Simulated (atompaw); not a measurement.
**Scattering properties, PAW (atompaw) potential for Th (Z = 90)**

atompaw 4.2.0.5 input, output lines left out:

```
Th 90
GGA-PBESOL scalarrelativistic loggrid 2001 logderivrange -6 5 276
7 7 6 5 0 0
7 0 1.5
7 1 0
6 2 2
5 3 0
0 0 0
c
c
c
c
c
v
v
c
c
c
c
v
v
c
c
c
v
c
v
3
3.00 2.60 2.95 2.80
n
n
y
0.3
n
y
1.1
n
custom polynom vanderbiltortho besselshape
bessel
2.75
2.20
2.90
3.00
3.00
3.00
3.00
3.00
```

The phase is arctan(r·u′/u) with u = r·R(r), unwrapped; energies in Ry, scanned from -6 to 5 Ry. A pole is an energy at which the radial function vanishes at the test radius. The pseudo phase is shifted by a multiple of π to meet the all-electron one at the reference energy, and phase errors are pseudo minus all-electron; the curves can meet again beyond the range given. Levels narrower than the energy grid can be missing from the lists of poles.

**Question.** For each channel, where are the poles, and over which energies does the pseudopotential scatter like the atom?

**Answer.**

| channel | radius (bohr) | reference energy (Ry) | poles, all-electron | poles, pseudo | unbroken range about the reference energy with phases within 0.05 rad | phase error 1 Ry above the reference energy (rad) |
| --- | --- | --- | --- | --- | --- | --- |
| s | 3.02 | -0.51 | -3.51, 2.42 | -3.51, 2.12 | below 2.8 | -0.012 |
| p | 3.02 | -0.24 | -1.65, 4.19 | -1.65, 4.12 | the whole range | -0.000 |
| d | 3.02 | -0.43 | 0.65 | 0.65 | below 3.3 | -0.000 |
| f | 3.02 | -0.49 | -0.35, 3.75 | -0.34, 4.80 | below 3.1 | +0.004 |

Phases in the s channel:

| E (Ry) | all-electron | pseudo |
| --- | --- | --- |
| -6.00 | 1.413 | 1.413 |
| -5.52 | 1.403 | 1.402 |
| -5.04 | 1.389 | 1.388 |
| -4.56 | 1.367 | 1.366 |
| -4.08 | 1.317 | 1.316 |
| -3.60 | -1.309 | -1.309 |
| -3.12 | -1.733 | -1.734 |
| -2.64 | -1.786 | -1.787 |
| -2.16 | -1.833 | -1.834 |
| -1.68 | -1.896 | -1.897 |
| -1.20 | -2.003 | -2.004 |
| -0.72 | -2.242 | -2.242 |
| -0.24 | -2.975 | -2.977 |
| 0.24 | -4.032 | -4.043 |
| 0.72 | -4.411 | -4.424 |
| 1.20 | -4.559 | -4.574 |
| 1.68 | -4.638 | -4.657 |
| 2.16 | -4.690 | -4.716 |
| 2.64 | -4.729 | -4.770 |
| 3.12 | -4.764 | -4.832 |
| 3.60 | -4.800 | -4.933 |
| 4.08 | -4.840 | -5.218 |
| 4.56 | -4.893 | -6.811 |

Cost: the atompaw run behind this needed 17 s of wall time on one thread (processor not recorded).
